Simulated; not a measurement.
Trial structure: GeH3O4 (intended: SMILES [O][Ge]([OH])([OH])[OH]), every atom displaced at random, sigma 0.40 A.

```xyz
8

O     -1.8861     0.7844     0.3508
Ge     0.0853    -0.0836     0.5993
O     -1.0902    -0.2308    -1.6527
O      1.7917     0.8432    -0.0751
O      0.6116    -0.9739     1.1777
H     -1.9132    -1.1030    -1.4189
H      0.9258     1.3175    -1.0084
H      1.4752    -0.5538     2.0273
```
Charge 0, spin multiplicity 2.

Method: B3LYP (VWN5)/def2-TZVP, unrestricted.

After 15 energy evaluations the energy has fallen by 541.8 kcal/mol and the intended bonds are there. Against the start: Newly counted as bonds: Ge2–O3 (2.54 → 1.77 Å), O3–H6 (1.22 → 0.96 Å), O4–H7 (1.36 → 0.96 Å), O5–H8 (1.28 → 0.96 Å). The end point (C1): minimum.

Final geometry:
Bond lengths (Å): O1–Ge2 1.796, Ge2–O3 1.769, Ge2–O4 1.762, Ge2–O5 1.759, O3–H6 0.964, O4–H7 0.964, O5–H8 0.965; angles (°): O1–Ge2–O3 103.8, O1–Ge2–O4 116.9, O1–Ge2–O5 106.1, O3–Ge2–O4 107.2, O3–Ge2–O5 116.8, O4–Ge2–O5 106.4, Ge2–O3–H6 113.3, Ge2–O4–H7 113.4, Ge2–O5–H8 112.0.

At the end point <S²> = 0.75. Bonds are judged by distance (1.2 times the sum of covalent radii, 1.32 for bridging hydrogen, 1.5 where pieces are held stiffly; atoms across a flat four-ring of two O, N, S or halogen bridges, and doubly bridged s-block atoms, are not joined).
